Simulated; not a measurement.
Values are calculated unless marked as measured or tabulated.
Rn LXV, configuration [Ar] 3d4.

Level of theory: non-relativistic Kohn-Sham, PBE, spin-polarised, spherical densities, point nucleus; open shells are filled with parallel spins first (spin-orbit coupling, left out, can overturn this in heavy ions); relativity is left out, which matters for an element this heavy (a radial shooting solver on a logarithmic mesh with Libxc functionals).

Energy parts (eV):
| part | energy |
|---|---|
| total | -481036.86 |
| kinetic | 481005.99 |
| electron-nucleus | -1014906.60 |
| Hartree | 58809.48 |
| exchange-correlation | -5945.74 |

Orbitals (lengths in bohr, moments of r in powers of bohr; <r^-3> diverges for s and p1/2; r(90%) holds 90 % of the orbital's charge):
orbital  occ.  eigenvalue (eV)  r(90%)      <r>  <r^-3>
1s up       1        -91897.66  0.0313  0.01759       -
1s down     1        -91897.29  0.0313  0.01759       -
2s up       1        -19396.91   0.112  0.07335       -
2s down     1        -19367.75   0.112  0.07329       -
2p up       3        -18910.75  0.0996  0.06190   23020
2p down     3        -18889.91  0.0995  0.06184   23070
3s up       1        -7630.944   0.253   0.1753       -
3s down     1        -7607.366   0.254   0.1756       -
3p up       3        -7427.085   0.244   0.1654    5805
3p down     3        -7400.598   0.245   0.1658    5763
3d up       4        -7085.550   0.217   0.1424    1056
3d down     0        -7049.414   0.217   0.1427    1053

The highest occupied level is 3d up at -7085.5 eV. Virial ratio -V/T = 2.00006. The electron density at the nucleus is 4.567e+05 e/bohr^3. The density falls to 0.001 e/bohr^3 at r = 0.53 bohr.

The run behind this took 0.1 s (wall time) on one thread (processor not recorded).
